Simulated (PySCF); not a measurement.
Magnetic shielding above rings: a mixed set.

Definitions: NICS(0) = −σiso at the ring centroid; NICS(1) = −σiso and NICS(1)zz = −σzz at ±1 Å along the ring normal z. Level: GIAO PBE0/pcSseg-1 (PySCF, non-relativistic, gas phase) on the GFN2-xTB geometries, one conformer each. Atom numbers follow the mapped SMILES.

Task: Order these rings by mean NICS(1)zz, lowest (most negative) first (ppm).
A. ring C5–C6–C7–C8–C9–C10 in `[CH3:1][PH+:2]([CH3:3])[CH2:4][c:5]1[cH:6][cH:7][cH:8][cH:9][cH:10]1` (charge +1)
B. ring P4–C6–C7–C8–C9–C10 in `[CH3:1]/[CH:2]=[CH:3]\[P+:4]1([CH3:5])[CH:6]=[CH:7][CH2:8][CH:9]=[CH:10]1` (charge +1)
C. ring C4–C5–Si6–Si8 in `[CH3:1][C:2](=[O:3])[C@@H:4]1[CH2:5][Si@@H:6]([CH3:7])[SiH2:8]1`
D. ring C8–C9–C10 in `[CH3:1]/[N:2]=[CH:3]\[C:4]1=[CH:5][CH:6]=[CH:7][C:8]12[CH2:9][CH2:10]2`
E. ring C7–C8–C9–C10 in `[CH:1]#[C:2][P@H+:3]([CH2:4][CH:5]=[CH2:6])[CH:7]1[CH2:8][CH2:9][CH2:10]1` (charge +1)
F. ring C3–C4–O5–C6–C7–C8 in `[O:1]=[CH:2][c:3]1[cH:4][o:5][cH:6][cH:7][c:8]1=[S:9]`
G. ring C2–C3–C4–C5–N6–C7 in `[F:1][c:2]1[cH:3][cH:4][cH:5][n:6][c:7]1[F:8]`

Result: A (-28.6), G (-27.5), D (-21.7), F (-2.9), B (0.1), C (2.0), E (4.5).

```csv
SMILES,ring,NICS(0),NICS(1),NICS(1)zz,HOMA,rms pucker (Å),ring atoms with four or more neighbours
C[PH+](C)Cc1ccccc1,6-membered carbocycle; formal bonds all aromatic,-8.4,-11.2,-28.6,1.00,0.00,0
Fc1cccnc1F,6-membered ring with N; formal bonds all aromatic,-10.7,-11.4,-27.5,0.98,0.00,0
C/N=C\C1=CC=CC12CC2,3-membered carbocycle; formal bonds all single,-42.6,-6.8,-21.7,–,0.00,3
O=Cc1coccc1=S,6-membered ring with O; bonds drawn aromatic by RDKit's count,2.5,-2.7,-2.9,0.30,0.00,0
C/C=C\[P+]1(C)C=CCC=C1,"6-membered ring with P; formal bonds 2 double, 4 single",0.8,-1.4,0.1,–,0.04,2
CC(=O)[C@@H]1C[Si@@H](C)[SiH2]1,4-membered ring with 2 Si; formal bonds all single,-0.8,-0.8,2.0,–,0.18,4
C#C[P@H+](CC=C)C1CCC1,4-membered carbocycle; formal bonds all single,0.8,0.0,4.5,–,0.07,4
```

NICS(0) gives another order. The isotropic NICS(1) gives another order. HOMA uses Krygowski's 1993 parameters; it is left out where a ring has a four-coordinate atom, a triple bond, no multiple bond or a kind of bond without parameters. NICS(1) and NICS(1)zz are means over the two faces.

Cost: 7 timed runs behind this (PBE0/pcSseg-1 NMR shielding; inputs of 11 to 24 atoms) took 16 s to 2.5 min of wall time each (median 67 s), on one thread of various Arm Neoverse and Intel Xeon processors (where recorded). Some hosts were shared, so the times are rough.
